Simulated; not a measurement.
Task: Th14+, configuration [Xe] 4f14 5d8 (the NIST ground configuration). Method: non-relativistic Kohn-Sham, TPSS, spin-polarised, spherical densities, point nucleus; open shells are filled with parallel spins first (spin-orbit coupling, left out, can overturn this in heavy ions); meta-GGA in the generalised Kohn-Sham scheme; relativity is left out, which matters for an element this heavy; computed with a radial shooting solver on a logarithmic mesh with Libxc functionals. Some entries of the table are withheld. Estimate them.

orbital,occ.,eigenvalue (eV),r(max) (bohr)
1s down,1,-96243.70,0.01116
1s up,1,-96243.70,0.01116
2s up,1,-16795.66,0.06038
2s down,1,-16795.19,0.06038
2p up,3,-16239.13,0.04676
2p down,3,-16238.78,0.04676
3s up,1,-4367.330,0.1634
3s down,1,-4367.173,0.1634
3p up,3,-4097.452,0.1532
3p down,3,-4097.281,0.1532
3d up,5,-3595.364,0.1196
3d down,5,-3595.032,0.1196
4s up,1,-1254.444,0.3574
4s down,1,-1254.224,0.3574
4p up,3,-1130.852,0.3543
4p down,3,-1130.578,0.3544
4d up,5,-901.5611,0.3423
4d down,5,-901.1601,0.3424
4f up,7,-585.8179,0.2925
4f down,7,-585.3389,0.2925
5s up,1,-439.2537,0.7372
5s down,1,-436.8656,0.7364
5p up,3,(1),(2)
5p down,3,(3),(4)
5d up,5,-306.7642,0.8117
5d down,3,-304.3639,0.8113
6s up,0,-210.9921,1.420
6s down,0,-209.9798,1.424
6p up,0,-192.1481,1.496
6p down,0,-191.2471,1.500

Result: 
(1) 5p up eigenvalue (eV): -391.2573
(2) 5p up r(max) (bohr): 0.7594
(3) 5p down eigenvalue (eV): -388.8352
(4) 5p down r(max) (bohr): 0.7586

Cost: the calculation behind this took 0.24 s on one thread (processor not recorded).
